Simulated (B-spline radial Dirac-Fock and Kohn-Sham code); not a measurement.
# Photoelectron lines of At⁴⁺ at Mg Kα (1253.6 eV)

System: the At⁴⁺ ion, configuration [Xe] 4f14 5d10 6s2 6p1.

Input of the calculation (task.json; shells as n, l, electrons):

```json
{"items": [{
  "Z": 85,
  "q": 4,
  "cfg": [[1, 0, 2], [2, 0, 2], [2, 1, 6], [3, 0, 2], [3, 1, 6], [3, 2, 10], [4, 0, 2], [4, 1, 6], [4, 2, 10], [4, 3, 14], [5, 0, 2], [5, 1, 6], [5, 2, 10], [6, 0, 2], [6, 1, 1]],
  "A": 210,
  "rrms": 5.5391,
  "do": ["binding", "quiet", "photo"],
  "hv": [154.0, 800, 1030.0, 1240.0, 1253.6, 1550.0, 2020.0, 2984.4, 8420.0, 13300.0, 15000, 30000, 40000, 59318.2, 100000, 152000.0]
}]}
```

Launch: `python xray_run.py task.json out`

The computed values come from a radial finite-basis atomic code: independent-particle photoionisation in a Dirac-Hartree-Slater potential with a Latter tail, all multipoles, thresholds from Dirac-Fock ΔSCF. The asymmetry parameter β is from the dipole term alone. Kinetic energies are from the vacuum level. Open shells are spread statistically over j, without multiplet splitting.

```tsv
subshell	electrons	binding (eV)	kinetic (eV)	σ (kb)	β
N1 (4s)	2	1098.0	155.6	33.9	1.66
N2 (4p1/2)	2	957.8	295.8	31.6	0.73
N3 (4p3/2)	4	810.6	443.0	120	0.93
N4 (4d3/2)	4	583.6	670.0	169	0.72
N5 (4d5/2)	6	556.2	697.4	255	0.96
N6 (4f5/2)	6	258.1	995.5	281	0.95
N7 (4f7/2)	8	251.8	1001.8	?	?
O1 (5s)	2	250.7	1002.9	10.7	1.77
O2 (5p1/2)	2	198.6	1055.0	9.78	1.44
O3 (5p3/2)	4	168.9	1084.7	28.4	1.38
O4 (5d3/2)	4	91.81	1161.8	26.9	1.10
O5 (5d5/2)	6	87.86	1165.7	39.3	1.26
P1 (6s)	2	61.36	1192.2	2.17	1.79
P2 (6p1/2)	0.33	49.82	1203.8	0.296	1.50
P3 (6p3/2)	0.67	45.28	1208.3	0.840	1.43
```

Question: What are σ and β for N7 (4f7/2)?

Answer: σ = 360 kb, the largest of all subshells and 26 % of the total, and β = 0.96.
